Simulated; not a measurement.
Reactions of `C#CBF`.

Gas-phase electronic energies from the program, PBE0-D4/def2-TZVP geometries. CCSD(T)/CBS is the MP2 limit (def2-TZVPP, def2-QZVPP) plus CCSD(T) − MP2 in def2-TZVPP, frozen cores. This one scheme is used for every species. Double bonds are as drawn, so ΔE can hold a change between cis and trans. Functionals use def2-TZVPP. B3LYP here is the variant with VWN-RPA as its local correlation; programs differ in this. For Br outer-core shells are correlated without core-valence functions, which leaves a few kJ/mol of doubt a bond. Scalar relativity is left out up to krypton. Each species was taken in one conformer, which may not be the lowest.

```tsv
reaction	ωB97M-V (kJ/mol)	HF/CBS(def2) (kJ/mol)	B3LYP-D4 (kJ/mol)	ωB97X-V (kJ/mol)
`C#CBF` + `N[SiH3]` → `FBN[SiH3]` + `C#C`	-87	-85	-83	-86
`C#CBF` + `O[SiH](F)[SiH3]` → `C#CBO` + `F[SiH](F)[SiH3]`	-39	-37	-39	-39
`C#CBF` + `C/C(F)=[CH]\[ZnH]` → `C#C[BH][ZnH]` + `C/C(F)=C\F`	248	253	243	245
`C#CBF` + `CCOBO` → `OBOBF` + `C#CCC`	-138	-145	-136	-136
`C#CBF` + `BC` → `C#CBBC` + H–F	148	169	144	145
`C#CBF` + `CC[SiH2]Br` → `FBBr` + `C#C[SiH2]CC`	24	33	25	24
`C#CBF` + `C#C[SiH2]P` → `C#CBP` + `C#C[SiH2]F`	1	-7	-3	0
```

Problem. Give the CCSD(T)/CBS values in the same order. (An estimate is asked.)

Solution. The program gave: -86, -41, 257, -138, 140, 23, -4 kJ/mol.

Largest T1 diagnostic: 0.017, for `C#CBP`.

Wall times of runs on species here (2 to 13 atoms): PBE0-D4/def2-TZVPP single point (22 runs), 0.15 to 7.5 s each; B97M-V/def2-TZVPP single point (19 runs), 0.45 to 21 s each; MP2/def2-QZVPP single point (14 runs), 6.5 to 75 s each; PBE0-D4/def2-TZVP vibrational analysis (19 runs), 1.2 s to 7.4 min each. They ran on 2 to 4 threads of various Arm Neoverse and Intel Xeon processors (where recorded). Some hosts were shared, and the program was a development build.
